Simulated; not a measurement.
Calculation: PBE-D3(BJ)/def2-SVP. Isolated molecules, 0 K electronic values unless said otherwise.  In the def2 sets, heavy atoms carry core potentials.

Reference species: As7In7H20 nanodot (neutral, multiplicity 1).

```
Property                                  Result
--------------------------------------  --------
vertical ionisation energy (Delta-SCF)   7.37 eV
HOMO                                    -5.64 eV
LUMO                                    -2.43 eV
```

After one change: the vertical ionisation energy (Delta-SCF) increases by 0.14 eV; the HOMO goes up by 0.12 eV; the LUMO increases by 0.40 eV.

### Question
Name the change that produced these shifts. The new species is one of these.
A) In7N7H20 nanodot
B) C7Si7H20 nanodot
C) Ga7P7H20 nanodot
D) Ga7Sb7H20 nanodot

### Answer
A, In7N7H20 nanodot
